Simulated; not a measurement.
Reactions of H7NSeSi2 (`N[SiH2][SiH2][SeH]`).

Isolated molecules relaxed with PBE0-D4/def2-TZVP; ΔE leaves out vibrations. CCSD(T)/CBS adds triple-zeta CCSD(T) − MP2 to the extrapolated MP2 energy (def2 sets, frozen cores). This one scheme is used for every species, atoms too. Functionals use def2-TZVPP. No spin–orbit coupling; open shells (•) take unrestricted orbitals. Spin–orbit coupling would lower the free atoms: a little for Si; clearly for Se. For Br, Se outer-core shells are correlated without core-valence functions, so the limit isn't a true one: a few kJ/mol of doubt a bond, and 10 to 20 or more in all where bonds break to atoms. Scalar relativity is left out up to krypton. Each species was taken in one conformer, which may not be the lowest.

| reaction | CCSD(T)/CBS(def2) (kcal/mol) |
| --- | --- |
| `N[SiH2][SiH2][SeH]` + `OBF` → `N[SiH2]OBF` + `[SiH3][SeH]` | -25.3 |
| `N[SiH2][SiH2][SeH]` → 7 H• + N• + Se• + 2 Si• | 797.3 |
| `N[SiH2][SiH2][SeH]` + CH₃SH → `CS[SiH2][SiH2]N` + H₂Se | ? |
| `N[SiH2][SiH2][SeH]` + `C1=NCO1` → `[SeH]C1=NCO1` + `N[SiH2][SiH3]` | 24.3 |
| `N[SiH2][SiH2][SeH]` + `CN[SiH3]` → `CN[SiH2][SiH2]N` + `[SiH3][SeH]` | ? |
| `N[SiH2][SiH2][SeH]` + HBr → `[SeH][SiH2]Br` + `N[SiH3]` | ? |
| `N[SiH2][SiH2][SeH]` + H₂O → `O[SiH2][SiH2][SeH]` + NH₃ | -9.2 |
| `N[SiH2][SiH2][SeH]` → `N[SiH2][SeH]` + `[SiH2]` | 54.2 |
| `N[SiH2][SiH2][SeH]` + `N[SiH](N)F` → `N[SiH2]N[SiH](N)F` + `[SiH3][SeH]` | -17.1 |
| `N[SiH2][SiH2][SeH]` + NH₃ → `N[SiH2][SiH2]N` + H₂Se | 7.7 |

Fill in the missing values. (An estimate is asked.)

The calculation gave: `N[SiH2][SiH2][SeH]` + CH₃SH → `CS[SiH2][SiH2]N` + H₂Se: +1.8 kcal/mol; `N[SiH2][SiH2][SeH]` + `CN[SiH3]` → `CN[SiH2][SiH2]N` + `[SiH3][SeH]`: +3.1 kcal/mol; `N[SiH2][SiH2][SeH]` + HBr → `[SeH][SiH2]Br` + `N[SiH3]`: -21.9 kcal/mol.

Largest T1 diagnostic: 0.015, for `C1=NCO1`.

Wall-clock times of runs on species here (2 to 15 atoms): PBE0-D4/def2-TZVPP single point (23 runs), 0.2 to 12 s each on 2 to 4 threads, plus one NVIDIA H100 GPU for 3 of the runs; PBE0-D4/def2-TZVP vibrational analysis (15 runs), 0.8 s to 2.8 min each on 2 to 4 threads. They ran on various AMD EPYC, Arm Neoverse and Intel Xeon processors (where recorded). Some hosts and some GPUs were shared with other jobs. The program was a development build.
